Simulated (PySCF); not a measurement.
Isomers of C6H10O, one GFN2-xTB conformer each. Single-point energies are computed at PBE0/pcSseg-1 (PySCF, gas phase, no added dispersion term), electronic only.

Question: Rank them by PBE0/pcSseg-1 energy, lowest first (kcal/mol).
A. `[CH3:1][C@H:2]1[CH:3]=[CH:4][O:5][CH2:6][CH2:7]1` with C1–C2–C3–C4 139°, C3–C4–O5–C6 9°, C4–O5–C6–C7 -42°, O5–C6–C7–C2 62°
B. `[CH3:1][CH2:2][C:3]1=[CH:4][CH2:5][CH2:6][O:7]1` with C1–C2–C3–C4 98°
C. `C[C@@H]1C=CO[C@H]1C`
D. `[CH3:1][C:2]1=[CH:3][CH2:4][CH2:5][CH2:6][O:7]1` with C2–C3–C4–C5 -17°, C3–C4–C5–C6 45°, C4–C5–C6–O7 -62°, C5–C6–O7–C2 44°

Answer: D (0.0), A (4.2), C (5.5), B (5.7).

Neighbours under 2.5 kcal/mol apart (C[C@H]1C=COCC1 and C[C@@H]1C=CO[C@H]1C; C[C@@H]1C=CO[C@H]1C and CCC1=CCCO1) can change places with a better method, another conformer or zero-point energy. GFN2-xTB itself gives, in the same order: 0.0, 2.7, 3.4, 4.1. Both levels put the same isomer lowest; measured from each level's own lowest isomer, the values differ by up to 2.1 kcal/mol (C[C@@H]1C=CO[C@H]1C: 3.4 against 5.5).

Which frontier levels, dipoles and rotational constants go with these structures?

```json
{"SMILES": "CC1=CCCCO1", "HOMO (eV, PBE0/pcSseg-1)": "-6.15", "LUMO (eV)": "1.08", "dipole (D)": "0.94", "A, B, C (MHz)": "4819, 2426, 1728"}
{"SMILES": "C[C@H]1C=COCC1", "HOMO (eV, PBE0/pcSseg-1)": "-6.32", "LUMO (eV)": "0.83", "dipole (D)": "1.31", "A, B, C (MHz)": "4965, 2350, 1735"}
{"SMILES": "C[C@@H]1C=CO[C@H]1C", "HOMO (eV, PBE0/pcSseg-1)": "-6.11", "LUMO (eV)": "0.95", "dipole (D)": "1.14", "A, B, C (MHz)": "3475, 2906, 1908"}
{"SMILES": "CCC1=CCCO1", "HOMO (eV, PBE0/pcSseg-1)": "-5.89", "LUMO (eV)": "1.01", "dipole (D)": "0.82", "A, B, C (MHz)": "5925, 1839, 1595"}
```

Time and hardware: 4 timed runs behind this (PBE0/pcSseg-1 NMR shielding; inputs of 17 atoms) took 20 to 28 s of wall time each, on one thread of Arm Neoverse V1 or Intel Xeon Platinum 8488C. The hosts were shared, so the times are rough.
